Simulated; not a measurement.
Consider the isomerisation: `C[CH]([AlH2])[GeH3]` → `[CH3][AlH][GeH2][CH3]`.

Isolated molecules relaxed with PBE0-D4/def2-TZVP; ΔE leaves out vibrations. CCSD(T)/CBS adds triple-zeta CCSD(T) − MP2 to the extrapolated MP2 energy (def2 sets, frozen cores). Functionals use def2-TZVPP. B3LYP here is the variant with VWN-RPA as its local correlation; programs differ in this. For Ge outer-core shells are correlated without core-valence functions, which leaves a few kJ/mol of doubt a bond. Scalar relativity is left out up to krypton. One conformer a species, not always the lowest.

`C[CH]([AlH2])[GeH3]`:

Z-matrix (Å, degrees):
```
C
C 1 1.533
H 1 1.094 2 111.8
H 1 1.095 2 112.4 3 -120.4
H 1 1.094 2 111.5 3 119.3
Al 2 1.953 1 115.4 3 -61.8
Ge 2 1.967 1 110.3 3 174.6
H 2 1.098 1 110.7 3 60.6
H 6 1.590 2 119.6 1 -17.4
H 6 1.589 2 119.9 1 164.0
H 7 1.540 2 111.4 1 -170.7
H 7 1.545 2 110.3 1 69.2
H 7 1.542 2 109.9 1 -49.5
```

`[CH3][AlH][GeH2][CH3]`:

Z-matrix (Å, degrees):
```
C
Al 1 1.955
H 1 1.092 2 113.3
H 1 1.096 2 110.6 3 121.5
H 1 1.096 2 110.5 3 -121.4
Ge 2 2.484 1 119.9 3 -179.2
H 2 1.593 1 120.7 3 0.8
C 6 1.969 2 114.3 1 -0.8
H 6 1.549 2 110.8 1 121.2
H 6 1.549 2 110.9 1 -122.8
H 8 1.091 6 110.3 2 -60.0
H 8 1.091 6 110.4 2 179.9
H 8 1.091 6 110.3 2 59.7
```

```tsv
level	ΔE (kJ/mol)
PBE0	-88.0
B3LYP	-88.1
SCS-MP2/def2-TZVPP	-72.2
MP2/CBS(def2)	-73.8
```

(1) What does CCSD(T)/CBS give? (Estimate.)

Largest T1 diagnostic among the species: 0.011.

## Answers

(1) Computed: -77.0 kJ/mol. The listed levels differ from it by -11.0, -11.1, 4.8, 3.2 kJ/mol.

The D4 term adds +7.0 kJ/mol with B3LYP and +3.4 kJ/mol with PBE0; it sums over pairs of atoms, weighted by their polarisabilities, and B3LYP, whose exchange is more repulsive, gets the larger term.

CCSD(T)/CBS has its own doubt, a few kJ/mol and more with outer-core shells, so smaller differences from it don't rank the levels.

Wall-clock times of runs on species here (13 atoms): PBE0-D4/def2-TZVPP single point (2 runs), 3.8 to 3.9 s each; PBE0-D4/def2-TZVP relaxation (2 runs), 29 to 45 s each; CCSD(T)/def2-TZVPP single point (2 runs), 3.9 to 4.2 min each. They ran on 4 threads of Arm Neoverse V1 or Arm Neoverse V2. The hosts were shared, so the times are rough. The program was a development build.
